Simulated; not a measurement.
Al(SMe2)Cl3 (C₂H₆AlCl₃S), 13 atoms. Hardware: 2 threads of AMD EPYC 7R13 on a shared host and a share (18 GiB) of an NVIDIA H100 80GB HBM3.

Correlated methods freeze 27 core orbitals.

**Question.** How many basis functions does each of these runs have, and roughly what does it cost? PBE0-D4/def2-TZVP, charge 0 triplet at the geometry of the charge 0 singlet, energy; B3LYP-D4/def2-TZVP, charge 1 doublet at the geometry of the charge 0 singlet, energy, from earlier orbitals; PBE-D4/def2-TZVP, charge 0 singlet, energy, from earlier orbitals; CCSD(T)/def2-SVP, charge 1 doublet at the geometry of the charge 0 singlet, energy, from earlier orbitals; CCSD(T)/def2-SVP, charge 0 singlet, energy, from earlier orbitals; ωB97X-V/def2-TZVP, charge 0 singlet, energy, from earlier orbitals; B2PLYP/def2-TZVP, charge 0 singlet, energy, from earlier orbitals; PBE-D4/def2-TZVP, charge 1 doublet at the geometry of the charge 0 singlet, energy, from earlier orbitals; PBE-D4/def2-TZVP, charge 0 triplet at the geometry of the charge 0 singlet, energy, from earlier orbitals; PBE0-D4/def2-TZVP, charge 1 doublet at the geometry of the charge 0 singlet, energy; r2SCAN-D4/def2-TZVP, charge 0 singlet, energy and forces, from earlier orbitals; MP2/def2-TZVP, charge 0 singlet, energy, from earlier orbitals.

**Answer.** Other jobs shared the machine, so times can vary by a factor of up to 3.

```json
{"run": "PBE-D4/def2-TZVP, charge 0 singlet, energy, from earlier orbitals", "functions": "283", "fitting or Cholesky vectors": "1912", "wall time": "3.1 s", "peak host memory (GiB)": "0.83"}
{"run": "r2SCAN-D4/def2-TZVP, charge 0 singlet, energy and forces, from earlier orbitals", "functions": "283", "fitting or Cholesky vectors": "1912", "wall time": "3.5 s", "peak host memory (GiB)": "0.85"}
{"run": "B2PLYP/def2-TZVP, charge 0 singlet, energy, from earlier orbitals", "functions": "283", "fitting or Cholesky vectors": "1782", "wall time": "6.5 s", "peak host memory (GiB)": "1.2"}
{"run": "CCSD(T)/def2-SVP, charge 0 singlet, energy, from earlier orbitals", "functions": "148", "fitting or Cholesky vectors": "1405", "wall time": "6.5 s", "peak host memory (GiB)": "0.77"}
{"run": "MP2/def2-TZVP, charge 0 singlet, energy, from earlier orbitals", "functions": "283", "fitting or Cholesky vectors": "1782", "wall time": "7 s", "peak host memory (GiB)": "0.81"}
{"run": "ωB97X-V/def2-TZVP, charge 0 singlet, energy, from earlier orbitals", "functions": "283", "fitting or Cholesky vectors": "1943", "wall time": "7 s", "peak host memory (GiB)": "0.92"}
{"run": "B3LYP-D4/def2-TZVP, charge 1 doublet at the geometry of the charge 0 singlet, energy, from earlier orbitals", "functions": "283", "fitting or Cholesky vectors": "1943", "wall time": "11 s", "peak host memory (GiB)": "0.9"}
{"run": "PBE0-D4/def2-TZVP, charge 0 triplet at the geometry of the charge 0 singlet, energy", "functions": "283", "fitting or Cholesky vectors": "1978", "wall time": "11 s", "peak host memory (GiB)": "0.91"}
{"run": "PBE-D4/def2-TZVP, charge 1 doublet at the geometry of the charge 0 singlet, energy, from earlier orbitals", "functions": "283", "fitting or Cholesky vectors": "1912", "wall time": "12 s", "peak host memory (GiB)": "0.88"}
{"run": "PBE-D4/def2-TZVP, charge 0 triplet at the geometry of the charge 0 singlet, energy, from earlier orbitals", "functions": "283", "fitting or Cholesky vectors": "1912", "wall time": "14 s", "peak host memory (GiB)": "0.9"}
{"run": "PBE0-D4/def2-TZVP, charge 1 doublet at the geometry of the charge 0 singlet, energy", "functions": "283", "fitting or Cholesky vectors": "1978", "wall time": "18 s", "peak host memory (GiB)": "0.96"}
{"run": "CCSD(T)/def2-SVP, charge 1 doublet at the geometry of the charge 0 singlet, energy, from earlier orbitals", "functions": "148", "fitting or Cholesky vectors": "1405", "wall time": "33 s", "peak host memory (GiB)": "0.8"}
```
